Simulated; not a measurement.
Reactions of C₃H₄Se, SMILES `C#C[Se]C`.

Computed with an electronic-structure code on PBE0-D4/def2-TZVP structures; ΔE is electronic, products minus reactants. CCSD(T)/CBS adds triple-zeta CCSD(T) − MP2 to the extrapolated MP2 energy (def2 sets, frozen cores). This one scheme is used for every species. Functionals use def2-TZVPP. For As, Ga, Se outer-core shells are correlated without core-valence functions, which leaves a few kJ/mol of doubt a bond. Scalar relativity is left out up to krypton. Each species was taken in one conformer, which may not be the lowest.

| reaction | PBE0-D4 (kJ/mol) | CCSD/CBS(def2) (kJ/mol) | ωB97X-V (kJ/mol) | B97M-V (kJ/mol) | CCSD(T)/CBS(def2) (kJ/mol) |
| --- | --- | --- | --- | --- | --- |
| `C#C[Se]C` + `[SiH3]OBS` → `CSBO[SiH3]` + `C#C[SeH]` | 13 | 15 | 13 | 13 | 15 |
| `C#C[Se]C` + H₂ → `C[SeH]` + `C#C` | -43 | -55 | -49 | -46 | -48 |
| `C#C[Se]C` → `C=C1C[Se]1` | -71 | -46 | -55 | -64 | -50 |
| `C#C[Se]C` → `[Se]=C1CC1` | -24 | 4 | -12 | -18 | 1 |
| `C#C[Se]C` → `C=CC=[Se]` | -73 | -62 | -59 | -74 | -68 |
| `C#C[Se]C` + `[AsH3]` → `C[Se][AsH2]` + `C#C` | -60 | -65 | -59 | -52 | -64 |
| `C#C[Se]C` + `[F][Ga]([F])[F]` → `C[Se][Ga]([F])[F]` + `C#CF` | 55 | 70 | 65 | 69 | 71 |
| `C#C[Se]C` → `C1=C[Se]C1` | -84 | -64 | -74 | -72 | -66 |
| `C#C[Se]C` + PH₃ → `C[Se]P` + `C#C` | -47 | -52 | -45 | -41 | -51 |
| `C#C[Se]C` → `C#CC[SeH]` | -3 | -4 | -3 | -1 | -2 |

Largest T1 diagnostic: 0.018, for `C=CC=[Se]`.

Wall-clock times of runs on species here (2 to 12 atoms): PBE0-D4/def2-TZVPP single point (19 runs), 0.05 to 6.5 s each; PBE0-D4/def2-TZVP vibrational analysis (19 runs), 0.15 s to 3.2 min each. They ran on 2 to 4 threads of various AMD EPYC, Arm Neoverse and Intel Xeon processors (where recorded). Some hosts were shared, so the times are rough. The program was a development build.
